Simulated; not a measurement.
System: isocyanic acid, CHNO, net charge 0, singlet state. SMILES: N=C=O
Geometry from a B3LYP-D3(BJ)/def2-TZVP optimisation:
```xyz
4

N     -1.1014     0.2807     0.2471
C      0.0427    -0.0239    -0.0008
O      1.1482    -0.1990    -0.3207
H     -1.7320    -0.2289     0.8408
```
Charge 0, spin multiplicity 1.

HF/3-21G beside other levels, property by property. Set-up: valence correlation only; atomisation electronic, to ground-state atoms; open shells spin-unrestricted; no spin-orbit coupling; dispersion terms only where a functional's name holds one; six Cartesian d functions in 6-31G* and its kin unless marked 5d; non-relativistic. Basis-set limits of correlation are two-point, X^-3; Hartree-Fock from the larger set. [CCSD(T)-MP2]/basis is that difference in the basis named. Ab initio and DFT rows: single points at B3LYP-D3(BJ) geometries, with unscaled harmonic terms from B3LYP/6-31G* at its own minima, enthalpies of formation by atomisation with measured atoms. Anions need diffuse functions, which STO-3G, LANL2DZ, def2-SVP, cc-pVDZ and Pople sets without + lack. A UHF reference is markedly spin-contaminated in at least one set, which strains HF and MP2.

Coupled cluster is a level with limits of its own, used here on species with T1 under 0.025 (0.045 for open shells) and stable references: (a) RI-MP2/CBS(aug-cc-pVTZ,aug-cc-pVQZ)+[CCSD(T)-MP2]/aug-cc-pVTZ; (b) CCSD(T)/CBS(cc-pVTZ,cc-pVQZ).

```csv
property,HF/3-21G,HF/6-31G*,B3LYP/STO-3G,MP2/6-31G*,to compare with
"H-N bond dissociation enthalpy at 298 K, to [N]=C=O + H atom (kcal/mol)",75.5,78.1,105.0,105.8,111.3 coupled cluster (b)
enthalpy of formation at 298 K (kcal/mol),197.9,147.3,8.0,-3.0,-26.5 coupled cluster (b)
"deprotonation enthalpy (H-N bond) at 298 K, to [N-]=C=O + H+ (kcal/mol)",355.8,349.7,425.7,347.3,341.1 coupled cluster (a)
atomisation energy (kcal/mol),207.9,258.5,397.8,408.8,432.3 coupled cluster (b)
```

As the rows show:
- H-N bond dissociation enthalpy at 298 K, to [N]=C=O + H atom: HF/3-21G lies 35.8 kcal/mol below coupled cluster.
- enthalpy of formation at 298 K: HF/3-21G lies 224.4 kcal/mol above coupled cluster.
- deprotonation enthalpy (H-N bond) at 298 K, to [N-]=C=O + H+: HF/3-21G lies 14.7 kcal/mol above coupled cluster.
- atomisation energy: HF/3-21G lies 224.4 kcal/mol below coupled cluster.

The properties are those with a value to compare with, at most eight drawn at random. No case is left out for the size of its miss. Left out are saddle points of the reference geometry, anions that the best level run finds unbound, excited spin states, species near biochemistry, cases with under five habitual levels, runs that failed or whose electronic state is in doubt, and table entries that another table contradicts.
